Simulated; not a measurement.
## Nudged elastic band run: ClH5OSSi

The input (input.yaml):

```yaml
crystal:
  periodic: [false, false, false]
  atoms:
    - { symbol: Si, position_ang: [-0.233167, -0.223771, -0.050272] }
    - { symbol: O, position_ang: [-0.449429, -0.052268, 1.586701] }
    - { symbol: H, position_ang: [-0.381711, -0.846728, 2.12649] }
    - { symbol: Cl, position_ang: [1.725059, -0.759889, -0.466946] }
    - { symbol: H, position_ang: [-0.51926, 1.09319, -0.656925] }
    - { symbol: H, position_ang: [-1.087379, -1.315109, -0.591573] }
    - { symbol: S, position_ang: [1.68554, 2.726158, 1.69345] }
    - { symbol: H, position_ang: [2.508638, 1.78824, 1.17919] }
    - { symbol: H, position_ang: [0.808809, 1.784976, 2.110086] }
basis:
  gaussian: { orbitals: def2-SVP }
hamiltonian:
  xc: pbe0
neb:
  order_check: false
  images: 5
  f_tol: 0.05
  max_iterations: 60
  final_atoms:
    - { symbol: Si, position_ang: [0.61080609, 0.22129781, -0.21522388] }
    - { symbol: O, position_ang: [-0.77517095, 0.0661218, 2.35243241] }
    - { symbol: H, position_ang: [-1.54405166, 0.64745319, 2.35197547] }
    - { symbol: Cl, position_ang: [1.53151225, 0.09260241, -2.07459115] }
    - { symbol: H, position_ang: [-0.78669419, 0.65268854, -0.4478036] }
    - { symbol: H, position_ang: [0.78641476, -1.10451496, 0.41825938] }
    - { symbol: S, position_ang: [1.54588201, 1.79729085, 0.92355684] }
    - { symbol: H, position_ang: [2.73447589, 1.16415008, 1.03394318] }
    - { symbol: H, position_ang: [-0.0460742, 0.65770928, 2.58765235] }
  initial_path:
    images:
      - { positions_ang: [[-0.233167, -0.223771, -0.050272], [-0.449429, -0.052268, 1.586701], [-0.381711, -0.846728, 2.12649], [1.725059, -0.759889, -0.466946], [-0.51926, 1.09319, -0.656925], [-1.087379, -1.315109, -0.591573], [1.68554, 2.726158, 1.69345], [2.508638, 1.78824, 1.17919], [0.808809, 1.784976, 2.110086]] }
      - { positions_ang: [[-0.15729801, -0.15008823, -0.03186674], [-0.30282907, -0.02720673, 1.73605993], [-0.56247974, -0.64456144, 2.20879201], [1.81811296, -0.52075044, -0.54459172], [-0.57080897, 1.1264081, -0.60386227], [-0.96175233, -1.27323454, -0.55028845], [1.56126282, 2.46160962, 1.38193543], [2.46616984, 1.68918117, 1.30228939], [0.76672251, 1.5334415, 2.03173342]] }
      - { positions_ang: [[-0.08142902, -0.07640545, -0.01346148], [-0.15622913, -0.00214546, 1.88541886], [-0.74324849, -0.44239488, 2.29109402], [1.91116692, -0.28161188, -0.62223744], [-0.62235794, 1.15962619, -0.55079953], [-0.83612566, -1.23136008, -0.5090039], [1.43698563, 2.19706125, 1.07042087], [2.42370167, 1.59012233, 1.42538877], [0.72463601, 1.28190699, 1.95338083]] }
      - { positions_ang: [[-0.00556003, -0.00272268, 0.00494378], [-0.0096292, 0.0229158, 2.03477779], [-0.92401723, -0.24022832, 2.37339603], [2.00422088, -0.04247332, -0.69988317], [-0.67390692, 1.19284429, -0.4977368], [-0.71049899, -1.18948563, -0.46771936], [1.31270845, 1.93251287, 0.7589063], [2.38123351, 1.4910635, 1.54848816], [0.68254952, 1.03037249, 1.87502825]] }
      - { positions_ang: [[0.19989535, 0.07195082, -0.06844544], [-0.26480978, 0.0373178, 2.14066266], [-1.13069538, 0.05566552, 2.36625585], [1.84665134, 0.00255192, -1.15811916], [-0.71150267, 1.01279237, -0.4810924], [-0.21152774, -1.16116207, -0.17239311], [1.39043297, 1.88743886, 0.81378982], [2.49898097, 1.38209236, 1.37697317], [0.43967495, 0.90615142, 2.11256961]] }
      - { positions_ang: [[0.40535072, 0.14662432, -0.14183466], [-0.51999036, 0.0517198, 2.24654753], [-1.33737352, 0.35155935, 2.35911566], [1.68908179, 0.04757717, -1.61635515], [-0.74909843, 0.83274046, -0.464448], [0.28744351, -1.13283852, 0.12293313], [1.46815749, 1.84236486, 0.86867333], [2.61672843, 1.27312122, 1.20545818], [0.19680037, 0.78193035, 2.35011098]] }
      - { positions_ang: [[0.61080609, 0.22129781, -0.21522388], [-0.77517095, 0.0661218, 2.35243241], [-1.54405166, 0.64745319, 2.35197547], [1.53151225, 0.09260241, -2.07459115], [-0.78669419, 0.65268854, -0.4478036], [0.78641476, -1.10451496, 0.41825938], [1.54588201, 1.79729085, 0.92355684], [2.73447589, 1.16415008, 1.03394318], [-0.0460742, 0.65770928, 2.58765235]] }
```

Command:

```bash
$ dft run input.yaml --threads 2 --pin off --max-ram 3072MiB --backend cpu --events-out ev --progress --plain --runs-dir out
```

Output, in part (warnings, iteration lines, the closing report on the highest movable image, with atoms numbered from 0):

```
NEB end point (image 0): max|allowed force component| = 1.179e-2 eV/Å (the criterion of neb.relax_end_points is 1.000e-2)
NEB end point (image 6): max|allowed force component| = 1.630e-2 eV/Å (the criterion of neb.relax_end_points is 1.000e-2)
NEB iter   1: max|band force component| = 9.651e0 eV/Å  barrier→ = 3.7781 eV  barrier← = 3.5222 eV  Δτ_max = 0.2000 Å  (169 SCF iters)
NEB iter   2: max|band force component| = 2.317e0 eV/Å  barrier→ = 1.9867 eV  barrier← = 1.7308 eV  Δτ_max = 0.2000 Å  (140 SCF iters)
NEB iter   3: max|band force component| = 1.172e0 eV/Å  barrier→ = 1.5444 eV  barrier← = 1.2885 eV  Δτ_max = 0.2000 Å  (129 SCF iters)
NEB iter   4: max|band force component| = 9.507e-1 eV/Å  barrier→ = 1.5715 eV  barrier← = 1.3155 eV  Δτ_max = 0.1273 Å  (131 SCF iters)
NEB iter   5: max|band force component| = 5.804e-1 eV/Å  barrier→ = 1.4671 eV  barrier← = 1.2111 eV  Δτ_max = 0.1225 Å  (118 SCF iters)
NEB iter   6: max|band force component| = 4.450e-1 eV/Å  barrier→ = 1.4210 eV  barrier← = 1.1651 eV  CI = image 3  Δτ_max = 0.1158 Å  (117 SCF iters)
NEB iter   7: max|band force component| = 3.825e-1 eV/Å  barrier→ = 1.3680 eV  barrier← = 1.1120 eV  CI = image 3  Δτ_max = 0.1328 Å  (121 SCF iters)
NEB iter   8: max|band force component| = 3.912e-1 eV/Å  barrier→ = 1.3414 eV  barrier← = 1.0855 eV  CI = image 3  Δτ_max = 0.0662 Å  (129 SCF iters)
NEB iter   9: max|band force component| = 3.565e-1 eV/Å  barrier→ = 1.3294 eV  barrier← = 1.0735 eV  CI = image 3  Δτ_max = 0.0662 Å  (115 SCF iters)
NEB iter  10: max|band force component| = 2.237e-1 eV/Å  barrier→ = 1.3131 eV  barrier← = 1.0571 eV  CI = image 3  Δτ_max = 0.0662 Å  (115 SCF iters)
NEB iter  11: max|band force component| = 1.469e-1 eV/Å  barrier→ = 1.3036 eV  barrier← = 1.0476 eV  CI = image 3  Δτ_max = 0.0658 Å  (116 SCF iters)
NEB iter  12: max|band force component| = 1.034e-1 eV/Å  barrier→ = 1.2998 eV  barrier← = 1.0439 eV  CI = image 3  Δτ_max = 0.0657 Å  (113 SCF iters)
NEB iter  13: max|band force component| = 1.560e-1 eV/Å  barrier→ = 1.2995 eV  barrier← = 1.0435 eV  CI = image 3  Δτ_max = 0.0331 Å  (115 SCF iters)
NEB iter  14: max|band force component| = 8.091e-2 eV/Å  barrier→ = 1.2981 eV  barrier← = 1.0421 eV  CI = image 3  Δτ_max = 0.0650 Å  (114 SCF iters)
NEB iter  15: max|band force component| = 1.526e-1 eV/Å  barrier→ = 1.2978 eV  barrier← = 1.0419 eV  CI = image 3  Δτ_max = 0.0328 Å  (106 SCF iters)
NEB iter  16: max|band force component| = 9.658e-2 eV/Å  barrier→ = 1.2975 eV  barrier← = 1.0416 eV  CI = image 3  Δτ_max = 0.0646 Å  (112 SCF iters)
NEB iter  17: max|band force component| = 1.317e-1 eV/Å  barrier→ = 1.2975 eV  barrier← = 1.0415 eV  CI = image 3  Δτ_max = 0.0650 Å  (109 SCF iters)
NEB iter  18: max|band force component| = 9.546e-2 eV/Å  barrier→ = 1.2974 eV  barrier← = 1.0415 eV  CI = image 3  Δτ_max = 0.0640 Å  (100 SCF iters)
NEB iter  19: max|band force component| = 8.993e-2 eV/Å  barrier→ = 1.2974 eV  barrier← = 1.0415 eV  CI = image 3  Δτ_max = 0.0641 Å  (100 SCF iters)
NEB iter  20: max|band force component| = 6.077e-2 eV/Å  barrier→ = 1.2974 eV  barrier← = 1.0414 eV  CI = image 3  Δτ_max = 0.0662 Å  (100 SCF iters)
NEB iter  21: max|band force component| = 1.010e-1 eV/Å  barrier→ = 1.2974 eV  barrier← = 1.0414 eV  CI = image 3  Δτ_max = 0.0256 Å  (99 SCF iters)
NEB iter  22: max|band force component| = 6.671e-2 eV/Å  barrier→ = 1.2974 eV  barrier← = 1.0414 eV  CI = image 3  Δτ_max = 0.0206 Å  (97 SCF iters)
NEB iter  23: max|band force component| = 3.276e-2 eV/Å  barrier→ = 1.2974 eV  barrier← = 1.0414 eV  CI = image 3  Δτ_max = 0.0000 Å  (220 SCF iters)
Total energy: -33340.26571637 eV, -1225.2321662329 hartree
Atom 0 at     0.151985     0.196248     0.015320 Å, force     0.000676     0.000949    -0.000966 eV/Å
Atom 1 at    -0.059891     0.024181     1.834382 Å, force    -0.000592     0.002887     0.001835 eV/Å
Atom 2 at    -0.808017    -0.420024     2.264439 Å, force     0.000559    -0.000701    -0.000008 eV/Å
Atom 3 at     1.899096    -0.417518    -0.935354 Å, force    -0.000110     0.000260     0.000169 eV/Å
Atom 4 at    -0.699110     1.226486    -0.637545 Å, force    -0.000202    -0.000266    -0.000088 eV/Å
Atom 5 at    -0.637524    -1.071147    -0.176640 Å, force    -0.000000     0.000051     0.000238 eV/Å
Atom 6 at     1.319620     2.133912     1.109289 Å, force     0.000542    -0.000594    -0.000889 eV/Å
Atom 7 at     2.496883     1.521072     1.361811 Å, force     0.000023     0.000283     0.000230 eV/Å
Atom 8 at     0.394058     1.001589     2.094500 Å, force    -0.000897    -0.002870    -0.000521 eV/Å
Dipole moment:    -0.469520    -0.298696     0.620781 e Å
```

The forces met the threshold. A vibrational analysis at the climbing image gives one clearly imaginary mode, 575i cm⁻¹: a first-order saddle point. The orbitals stay closed-shell, which can raise the energy where a bond breaks towards radicals; this wasn't checked here.

Final band (atoms are numbered from 1 in the order of the input):

| image | path coordinate (Å) | energy (kJ/mol) | Si1–O2 (Å) | S7–H9 (Å) | Si1–S7 (Å) |
| --- | --- | --- | --- | --- | --- |
| 0 | 0.00 | 0.0 | 1.66 | 1.35 | 3.93 |
| 1 | 0.68 | 8.0 | 1.67 | 1.35 | 3.50 |
| 2 | 1.36 | 49.6 | 1.70 | 1.39 | 2.95 |
| 3 | 2.05 | 125.2 | 1.84 | 1.76 | 2.51 |
| 4 | 3.46 | 61.9 | 2.96 | 2.30 | 2.17 |
| 5 | 4.86 | 33.5 | 3.35 | 2.51 | 2.15 |
| 6 | 6.27 | 24.7 | 2.92 | 2.57 | 2.16 |

The run took 3.3 min on 2 threads of Arm Neoverse V2, on a shared host, peak memory 0.2 GiB.
